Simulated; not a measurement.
Task: These are the eigenvalues of the occupied orbitals of an atom or ion with whole-number occupations (eV). All-electron calculation, scalar-relativistic Kohn-Sham, SOGGA, spin-polarised, spherical densities, finite nucleus; Fermi nuclear charge, rms radius of each element as measured or else 0.836 A^(1/3) + 0.57 fm. Program: a radial shooting solver on a logarithmic mesh with Libxc functionals.

1s up: -106968.5
1s down: -106968.5
2s up: -19761.61
2s down: -19761.60
2p up: -16610.20
2p down: -16610.20
3s up: -4938.642
3s down: -4938.636
3p up: -4055.572
3p down: -4055.566
3d up: -3247.066
3d down: -3247.060
4s up: -1237.309
4s down: -1237.301
4p up: -948.2858
4p down: -948.2764
4d up: -643.2249
4d down: -643.2145
4f up: -314.9388
4f down: -314.9280
5s up: -276.5152
5s down: -276.4962
5p up: -189.1855
5p down: -189.1611
5d up: -94.2038
5d down: -94.1649
6s up: -54.5327
6s down: -54.4460
6p up: -33.8740
6p down: -33.6775
7s up: -14.9445

Which element is it, and in what charge state? The configuration may be excited. Open shells, if any, are filled with parallel spins first.

Result: Z = 89, actinium, charge +2: Ac2+ in [Rn] 7s1. The list shows which subshells hold electrons but not how many an open one holds; the 1s level, -3931 hartree, gives Z - s = 88.7 by -(Z - s)^2/2, which with screening and relativity narrows Z to a few neighbours, and the depths of the outer levels then fix element, charge and occupations together.

The run behind this took 2.1 s of wall time on one thread (processor not recorded).
